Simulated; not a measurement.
Reactions of H8OSi4, SMILES `O[SiH]1[SiH2][SiH]1[SiH3]`.

Calculated with an electronic-structure code (gas phase, PBE0-D4/def2-TZVP geometries, no zero-point term in ΔE). CBS: MP2 limit from def2 TZ/QZ plus the TZ coupled-cluster correction, frozen cores. This one scheme is used for every species. Double bonds are as drawn, so ΔE can hold a change between cis and trans. DFT in def2-TZVPP. B3LYP here is the variant with VWN-RPA as its local correlation; programs differ in this. One conformer a species, not always the lowest.

```json
{"reaction": "`O[Si@@H]1[SiH2][Si@H]1[SiH3]` + `CB1CN1` → `CB1CN1[SiH3]` + `O[SiH]1[SiH2][SiH2]1`", "CCSD(T)/CBS(def2) (kcal/mol)": "-11.9"}
{"reaction": "`O[Si@@H]1[SiH2][Si@H]1[SiH3]` + `CC=N` → `C/C=N\\[SiH3]` + `O[SiH]1[SiH2][SiH2]1`", "CCSD(T)/CBS(def2) (kcal/mol)": "-1.3"}
{"reaction": "`O[Si@@H]1[SiH2][Si@H]1[SiH3]` + NH₃ → `N[SiH3]` + `O[SiH]1[SiH2][SiH2]1`", "CCSD(T)/CBS(def2) (kcal/mol)": "-4.0"}
{"reaction": "`O[Si@@H]1[SiH2][Si@H]1[SiH3]` + `C[SiH](O)S` → `C[SiH](S)O[SiH3]` + `O[SiH]1[SiH2][SiH2]1`", "CCSD(T)/CBS(def2) (kcal/mol)": "-19.0"}
{"reaction": "`O[Si@@H]1[SiH2][Si@H]1[SiH3]` + `NC(O)O` → `OC(O)N[SiH3]` + `O[SiH]1[SiH2][SiH2]1`", "CCSD(T)/CBS(def2) (kcal/mol)": "?"}
{"reaction": "`O[Si@@H]1[SiH2][Si@H]1[SiH3]` + `N=C(O)F` → `O/C(F)=N/[SiH3]` + `O[SiH]1[SiH2][SiH2]1`", "CCSD(T)/CBS(def2) (kcal/mol)": "-6.1"}
{"reaction": "`O[Si@@H]1[SiH2][Si@H]1[SiH3]` + `BCOC` → `O[SiH]1[SiH2][SiH2]1` + `BC([SiH3])OC`", "CCSD(T)/CBS(def2) (kcal/mol)": "?"}
```

**Question.** Fill in the missing values. (Best estimate.)

**Answer.** The program gave: `O[Si@@H]1[SiH2][Si@H]1[SiH3]` + `NC(O)O` → `OC(O)N[SiH3]` + `O[SiH]1[SiH2][SiH2]1`: -3.4 kcal/mol; `O[Si@@H]1[SiH2][Si@H]1[SiH3]` + `BCOC` → `O[SiH]1[SiH2][SiH2]1` + `BC([SiH3])OC`: +6.7 kcal/mol.

Largest T1 diagnostic: 0.015, for `O[Si@@H]1[SiH2][Si@H]1[SiH3]`.

Wall-clock times of runs on species here (4 to 14 atoms): PBE0-D4/def2-TZVPP single point (16 runs), 0.46 to 6.5 s each; PBE0-D4/def2-TZVP relaxation (16 runs), 2.4 s to 6.5 min each; CCSD(T)/def2-TZVPP single point (16 runs), 1.6 s to 18 min each; PBE0-D4/def2-TZVP vibrational analysis (11 runs), 7.5 s to 3.5 min each. They ran on 2 to 4 threads of various AMD EPYC, Arm Neoverse and Intel Xeon processors (where recorded). Some hosts were shared with other jobs. The program was a development build.
